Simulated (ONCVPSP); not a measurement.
# Scattering properties, ONCV potential for americium (Am)

* Element: Am (Z = 95)
* Generator: ONCVPSP 4.0.1
* Type: optimised norm-conserving Vanderbilt (ONCV)
* Functional: LDA (Perdew-Wang 92)
* Relativity: scalar-relativistic
* Frozen core: [Xe] 4f14 5d10
* Valence charge: 17
* Reference configuration: 5f7 6s2 6p6 7s2
* Partial waves: 6s+7s: rc 2.20 bohr, ncon 3, nbas 8, qcut 5.1 1/bohr, 2 projectors; 6p: rc 2.55 bohr, ncon 4, nbas 9, qcut 4.7 1/bohr, 2 projectors, debl 3.5 Ha; d scattering state at 0.04 Ha: rc 2.20 bohr, ncon 4, nbas 8, qcut 5.2 1/bohr, 2 projectors, debl 3.8 Ha; 5f: rc 1.25 bohr, ncon 5, nbas 9, qcut 9.4 1/bohr, local
* Local potential: the f channel
* Core correction: none

In the d channel the program set the typed energies aside and used 0.050, 3.850 Ha.

The phase is arctan(r·R′/R) of the radial function R(r), unwrapped; energies in Ha, scanned from -3 to 5 Ha. A pole is an energy at which the radial function vanishes at the test radius. The pseudo phase is shifted by a multiple of π to meet the all-electron one at the reference energy, and phase errors are pseudo minus all-electron; the curves can meet again beyond the range given. Levels narrower than the energy grid can be missing from the lists of poles. Where the grid stepped over a known ghost or core level, its pole and its step of π were put in at the level’s energy.

Q: For each channel, where are the poles, and over which energies does the pseudopotential scatter like the atom?

A:

| channel | radius (bohr) | reference energy (Ha) | poles, all-electron | poles, pseudo | unbroken range about the reference energy with phases within 0.05 rad | phase error 1 Ha above the reference energy (rad) |
| --- | --- | --- | --- | --- | --- | --- |
| s | 2.23 | -0.15 | -1.62, 4.00 | -1.62, -1.08, 3.94 | above -1.1 | +0.004 |
| p | 2.59 | -0.85 | -0.58, 3.45 | -0.58, 1.35, 3.45 | below 0.6 | -0.007 |
| d | 2.23 | 0.05 | 1.63 | 1.61, 4.33 | below 4.1 | -0.002 |
| f | 1.27 | -0.10 | 2.34 | 2.46 | below 4.9 | +0.003 |

Note: ghosts flagged at negative energy: s at -29.5 eV; GHOST(+) flagged for p at 37.3 eV, d at 117.8 eV. A true bound ghost makes a file unfit for plane-wave use.

Phases in the f channel:

| E (Ha) | all-electron | pseudo |
| --- | --- | --- |
| -2.98 | 0.972 | 0.981 |
| -2.76 | 0.920 | 0.930 |
| -2.54 | 0.857 | 0.867 |
| -2.32 | 0.777 | 0.789 |
| -2.10 | 0.678 | 0.691 |
| -1.88 | 0.550 | 0.564 |
| -1.66 | 0.387 | 0.402 |
| -1.44 | 0.184 | 0.198 |
| -1.22 | -0.055 | -0.044 |
| -1.00 | -0.308 | -0.301 |
| -0.78 | -0.548 | -0.544 |
| -0.56 | -0.752 | -0.750 |
| -0.34 | -0.915 | -0.915 |
| -0.12 | -1.044 | -1.044 |
| 0.10 | -1.145 | -1.145 |
| 0.32 | -1.226 | -1.225 |
| 0.54 | -1.291 | -1.290 |
| 0.76 | -1.345 | -1.343 |
| 0.98 | -1.390 | -1.387 |
| 1.20 | -1.429 | -1.425 |
| 1.42 | -1.463 | -1.457 |
| 1.64 | -1.493 | -1.486 |
| 1.86 | -1.520 | -1.512 |
| 2.08 | -1.544 | -1.535 |
| 2.30 | -1.567 | -1.556 |
| 2.52 | -1.588 | -1.576 |
| 2.74 | -1.608 | -1.594 |
| 2.96 | -1.627 | -1.612 |
| 3.18 | -1.646 | -1.628 |
| 3.40 | -1.665 | -1.645 |
| 3.62 | -1.683 | -1.660 |
| 3.84 | -1.702 | -1.676 |
| 4.06 | -1.721 | -1.691 |
| 4.28 | -1.741 | -1.707 |
| 4.50 | -1.762 | -1.723 |
| 4.72 | -1.784 | -1.739 |
| 4.94 | -1.808 | -1.756 |

The phases are scanned on a grid, which can step over a narrow ghost, so a range of agreement may be shorter than given.

Time and hardware: the ONCVPSP run behind this took 7 s of wall time on one thread (processor not recorded).
